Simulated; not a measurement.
Reactions of `C[O][GeH]`.

Calculated with an electronic-structure code (gas phase, PBE0-D4/def2-TZVP geometries, no zero-point term in ΔE). CCSD(T)/CBS is the MP2 limit (def2-TZVPP, def2-QZVPP) plus CCSD(T) − MP2 in def2-TZVPP, frozen cores. This one scheme is used for every species, atoms too. Functionals use def2-TZVPP. Open shells (•) are unrestricted, without spin–orbit coupling. Spin–orbit coupling would lower the free atoms: a little for C, O; clearly for Ge. For Ga, Ge outer-core shells are correlated without core-valence functions, so the limit isn't a true one: a few kJ/mol of doubt a bond, and 10 to 20 or more in all where bonds break to atoms. Scalar relativity is left out up to krypton. One conformer a species, not always the lowest. Close contacts that the SMILES don't draw, and that count in the energies: Cl···Al 2.55 Å in `C[O][AlH][CH2]Cl`.

| reaction | HF/CBS(def2) (kJ/mol) | PBE0-D4 (kJ/mol) | CCSD(T)/CBS(def2) (kJ/mol) |
| --- | --- | --- | --- |
| `C[O][GeH]` + `[CH3][Ga]([NH2])[SH]` → `[NH2][GeH]` + `C[O][Ga]([CH3])[SH]` | -9 | -11 | -8 |
| `C[O][GeH]` + `N=CO` → `C/N=C/O` + `[OH][GeH]` | -21 | -27 | -27 |
| `C[O][GeH]` → C• + Ge• + 4 H• + O• | 1651 | 2345 | 2368 |
| `C[O][GeH]` + `C=C=C([SiH3])Cl` → `C[O][Ge][Cl]` + `C=C=C[SiH3]` | -229 | -219 | -220 |
| `C[O][GeH]` + `[AlH2][CH2]Cl` → `[GeH2]` + `C[O][AlH][CH2]Cl` | -65 | -55 | -55 |
| `C[O][GeH]` + `CC[CH2][ZnH]` → `C[CH2][Ge][O]C` + `[CH3][ZnH]` | -40 | -47 | -52 |
| `C[O][GeH]` + `C[SiH2]O[SiH3]` → `[CH3][GeH]` + `CO[SiH2]O[SiH3]` | -18 | 1 | -5 |
| `C[O][GeH]` + H₂ → `[GeH2]` + CH₃OH | 47 | 71 | 77 |
| `C[O][GeH]` + NH₃ → `[NH2][GeH]` + CH₃OH | 8 | 8 | 10 |
| `C[O][GeH]` + `[SH][Ga]([Cl])[Cl]` → `[SH][GeH]` + `C[O][Ga]([Cl])[Cl]` | 17 | 18 | 18 |

Largest T1 diagnostic: 0.016, for `C[O][GeH]`.

Wall times of runs on species here (2 to 13 atoms): PBE0-D4/def2-TZVPP single point (25 runs), 0.05 to 18 s each on 2 to 4 threads, plus one NVIDIA H100 GPU for 2 of the runs; PBE0-D4/def2-TZVP vibrational analysis (22 runs), 0.15 s to 6.1 min each on 2 to 4 threads, plus one NVIDIA H100 GPU for 3 of the runs. They ran on various AMD EPYC, Arm Neoverse and Intel Xeon processors (where recorded). Some hosts and some GPUs were shared, so the times are rough. The program was a development build.
